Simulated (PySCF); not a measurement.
H₄F₂Ga₂, singlet, geometry from GFN2-xTB (such geometries of metal compounds can be far from the true shape). Base run: PySCF with DF-SVWN5/6-31G*.

PySCF was given this input:
```python
from pyscf import gto, scf, dft

mol = gto.Mole()
mol.atom = '''
    Ga    1.56446201    0.01320108    0.00068489
    Ga   -1.56446201   -0.01320108   -0.00068489
    F    -0.01047728    1.24119614    0.00902794
    H     2.15845771    0.00795785    1.41089961
    H     2.15951905    0.02847765   -1.40900930
    F     0.01047728   -1.24119614   -0.00902794
    H    -2.15951905   -0.02847765    1.40900930
    H    -2.15845771   -0.00795785   -1.41089961
'''
mol.basis = '6-31g*'
mol.verbose = 5
mol.build()

mf = dft.RKS(mol)
mf.xc = 'lda,vwn'
mf = mf.density_fit(auxbasis='def2-universal-jkfit')
mf.kernel()
mf.analyze()
```

Each row names what was changed in the base input (with any setting that the change needs). Open shells are unrestricted unless the row says otherwise.

```json
[
 {"change": "base", "ΔE vs base (eV)": "0.00", "<S^2>": "0.000", "SCF cycles": "9", "outcome": "converged"},
 {"change": "charge = 1; multiplicity = 4", "ΔE vs base (eV)": "16.52", "<S^2>": "3.758", "SCF cycles": "11", "outcome": "converged"},
 {"change": "charge = -1; multiplicity = 2", "ΔE vs base (eV)": "0.33", "<S^2>": "0.751", "SCF cycles": "9", "outcome": "converged"},
 {"change": "charge = 1; multiplicity = 4; reference = restricted open-shell", "ΔE vs base (eV)": "(withheld)", "<S^2>": "3.750", "SCF cycles": "10", "outcome": "converged"},
 {"change": "charge = 0; multiplicity = 5", "ΔE vs base (eV)": "12.36", "<S^2>": "6.008", "SCF cycles": "11", "outcome": "converged"},
 {"change": "charge = -1; multiplicity = 2; reference = restricted open-shell", "ΔE vs base (eV)": "0.33", "<S^2>": "0.750", "SCF cycles": "10", "outcome": "converged"},
 {"change": "charge = 0; multiplicity = 5; reference = restricted open-shell", "ΔE vs base (eV)": "-", "<S^2>": "-", "SCF cycles": "50", "outcome": "not converged"},
 {"change": "charge = 2; multiplicity = 1", "ΔE vs base (eV)": "26.70", "<S^2>": "0.000", "SCF cycles": "12", "outcome": "converged"},
 {"change": "charge = 0; multiplicity = 3", "ΔE vs base (eV)": "(withheld)", "<S^2>": "(withheld)", "SCF cycles": "10", "outcome": "converged"},
 {"change": "charge = 1; multiplicity = 2", "ΔE vs base (eV)": "10.19", "<S^2>": "0.752", "SCF cycles": "10", "outcome": "converged"},
 {"change": "reference = unrestricted", "ΔE vs base (eV)": "0.00", "<S^2>": "0.000", "SCF cycles": "9", "outcome": "converged"}
]
```

What belongs in the gaps?


- charge = 1; multiplicity = 4; reference = restricted open-shell, ΔE vs base (eV): 16.57
- charge = 0; multiplicity = 3, ΔE vs base (eV): 5.49
- charge = 0; multiplicity = 3, <S^2>: 2.001

Open shells are given as the SCF converged; they aren't shown to be the lowest states, and a large step between rows can be another state.

All states are at the same geometry, so the differences are vertical. Another spin state of an ion may lie lower. Anions depend strongly on diffuse functions, and one that lies above the neutral species isn't bound at this level. A row whose <S^2> is well above S(S+1) is a mixture of spin states.
